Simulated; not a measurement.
The numbers below are computed, except where a source is named.
The protactinium ion Pa+, 90 electrons, occupied as [Rn] 5f2 7s2. Code: a radial shooting solver on a logarithmic mesh with Libxc functionals. Model: scalar-relativistic Kohn-Sham, r2SCAN, spin-polarised, spherical densities, finite nucleus; open shells are filled with parallel spins first (spin-orbit coupling, left out, can overturn this in heavy ions); meta-GGA in the generalised Kohn-Sham scheme; Fermi nuclear charge, rms radius 5.6995 fm.

Normalised radial functions P(r) = r R(r), r in bohr:

r         6p down  7s down  5f down
0.001965   0.0059   0.0341   0.0000
0.002684   0.0097   0.0395   0.0000
0.003697   0.0159   0.0441   0.0000
0.005091   0.0259   0.0463   0.0000
0.006955   0.0407   0.0440   0.0000
0.009578   0.0629   0.0343   0.0001
0.01319    0.0926   0.0149   0.0003
0.01816    0.1266  -0.0144   0.0009
0.02482    0.1535  -0.0467   0.0025
0.03417    0.1528  -0.0685   0.0072
0.04706    0.0944  -0.0564   0.0195
0.0643    -0.0293  -0.0001   0.0474
0.08854   -0.1748   0.0754   0.1058
0.1219    -0.2076   0.0911   0.2046
0.1666    -0.0268  -0.0039   0.3243
0.2294     0.2506  -0.1255   0.4032
0.3159     0.2564  -0.0816   0.3291
0.4316    -0.1255   0.1164   0.0487
0.5944    -0.4582   0.1834  -0.3733
0.8185    -0.1992  -0.0531  -0.7248
1.118      0.4472  -0.2915  -0.8403
1.54       0.8584  -0.1809  -0.7348
2.121      0.7297   0.2230  -0.5147
2.897      0.3687   0.5466  -0.3002
3.99       0.1121   0.5695  -0.1434
5.494      0.0188   0.3322  -0.0533
7.506      0.0015   0.1061  -0.0132
10.34      0.0000   0.0156  -0.0018

6p down: eigenvalue -29.773 eV, 4 radial nodes at r = 0.0604, 0.172, 0.396, 0.907 bohr, <r> = 1.86 bohr, 90 % of the charge inside 2.68 bohr. 7s down: eigenvalue -9.606 eV, 6 radial nodes at r = 0.0157, 0.0643, 0.165, 0.363, 0.775, 1.80 bohr, <r> = 3.85 bohr, 90 % of the charge inside 5.50 bohr. 5f down (empty): eigenvalue -8.390 eV, 1 radial node at r = 0.449 bohr, <r> = 1.57 bohr, 90 % of the charge inside 2.60 bohr.

The calculation behind this took 0.41 s on one thread (processor not recorded).
